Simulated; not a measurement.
The numbers below are computed, except where a source is named.
Species: Db1.25+. Configuration: 1s(up 1, down 0.75) 2s2 2p6 3s2 3p6 3d10 4s2 4p6 4d10 4f14 5s2 5p6 5d10 5f14 6s2 6p6 6d2 7s2 (fractional occupations, a model configuration). Code: a radial shooting solver on a logarithmic mesh with Libxc functionals. Model: scalar-relativistic Kohn-Sham, PBE, spin-polarised, spherical densities, point nucleus; open shells are filled with parallel spins first (spin-orbit coupling, left out, can overturn this in heavy ions).

Unscreened Slater integrals over Kohn-Sham orbitals (cm^-1). They are taken over the spin-up orbitals.

| integral | value |
|---|---|
| F0(6d,6d) | 90547 |
| F2(6d,6d) | 47536 |
| F4(6d,6d) | 31413 |
| F0(6d,7s) | 77702 |
| G2(6d,7s) | 30453 |
| F0(6d,5f) | 114500 |
| F2(6d,5f) | 32546 |
| F4(6d,5f) | 16086 |
| G1(6d,5f) | 13736 |
| G3(6d,5f) | 11161 |
| G5(6d,5f) | 8657.0 |
| F0(6d,6p) | 107010 |
| F2(6d,6p) | 49787 |
| G1(6d,6p) | 53906 |
| G3(6d,6p) | 33671 |
| F0(7s,7s) | 70666 |
| F0(7s,5f) | 89735 |
| G3(7s,5f) | 4331.3 |
| F0(7s,6p) | 85697 |
| G1(7s,6p) | 10006 |
| F0(5f,5f) | 223850 |
| F2(5f,5f) | 112220 |
| F4(5f,5f) | 73903 |
| F6(5f,5f) | 54536 |
| F0(5f,6p) | 164240 |
| F2(5f,6p) | 68097 |
| G2(5f,6p) | 38403 |
| G4(5f,6p) | 29268 |
| F0(6p,6p) | 141300 |
| F2(6p,6p) | 77311 |

Derived for the open shells (J is the average intra-shell exchange parameter used in DFT+U). 6d: Racah B = F2/49 - 5 F4/441 = 614.0 cm^-1, C = 35 F4/441 = 2493 cm^-1, C/B = 4.06, F4/F2 = 0.661, J = (F2 + F4)/14 = 5639 cm^-1.

The run behind this took 0.53 s of wall time on one thread (processor not recorded).
